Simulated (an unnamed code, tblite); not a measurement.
Species of one formula, ZnN$_{3}$Cl$_{3}$H$_{9}$⁻ (singlet), each relaxed with PBE-D4/def2-SVPD in the unnamed code.

The xTB rows come from tblite. Correlated methods freeze 27 core orbitals.

Other spin states weren't relaxed.

A:

Cartesian coordinates in Å:
```
Cl 0.0603 2.6123 1.2642
Cl 1.1401 1.3405 -2.3064
Cl -2.5675 0.8272 -1.0693
N -0.3070 -1.2672 -1.4458
N -1.2039 -0.2137 1.5155
N 1.8731 0.2119 0.4889
Zn -0.1933 0.6746 -0.2979
H 0.2728 -0.9607 -2.2404
H -1.2979 -1.1808 -1.7145
H -0.0841 -2.2313 -1.1840
H -1.0588 -1.0940 2.0174
H -2.1653 -0.1555 1.1497
H -1.0435 0.5923 2.1369
H 2.3821 0.4717 -0.3684
H 2.2742 -0.6314 0.9082
H 1.9186 1.0041 1.1461
```

B:

```xyz
16

Cl    0.7853   -2.6985   -0.3433
Cl   -1.8858    2.6325   -0.1969
Cl    1.6026    2.3188    1.3761
N    -1.5079   -0.4775   -0.8423
N    -0.0261   -0.3334    1.7468
N     1.3279    0.4234   -1.1050
Zn   -0.2197    1.0874    0.1842
H    -1.7228   -0.2067   -1.8058
H    -2.4063   -0.5893   -0.3646
H    -0.9910   -1.3818   -0.8372
H    -0.8213   -0.5287    2.3610
H     0.7357    0.0726    2.3062
H     0.2906   -1.2267    1.3069
H     1.2974    0.6559   -2.1014
H     1.3858   -0.6145   -1.0000
H     2.1555    0.8664   -0.6844
```

Task: Estimate which lies lowest at each level, and how far above it the others are (kJ/mol).

Result: 
```
                level     A    B
             GFN1-xTB  49.7  0.0
             GFN2-xTB  35.9  0.0
         HF/def2-SVPD  69.2  0.0
    PBE-D4/def2-TZVPD  70.7  0.0
 r2SCAN-D4/def2-TZVPD  69.6  0.0
r2SCANh-D4/def2-TZVPD  69.5  0.0
   PBE0-D4/def2-TZVPD  70.8  0.0
    B2PLYP/def2-TZVPD  74.1  0.0
    RPA@PBE/def2-SVPD  69.3  0.0
        MP2/def2-SVPD  70.6  0.0
```
Point groups (tolerance 0.1 Å): A C3v, B Cs.

Cost (inputs of 16 atoms): wall time on Arm Neoverse V2. For example: PBE-D4/def2-TZVPD single point in the unnamed code (2 runs), 8.5 s each on 4 threads; PBE0-D4/def2-TZVPD single point in the unnamed code (2 runs), 15 to 16 s each on 4 threads; r2SCANh-D4/def2-TZVPD single point in the unnamed code (2 runs), 21 s each on 4 threads. Each time covers all that its run computed. The hosts were shared with other jobs. The unnamed code was a development build.
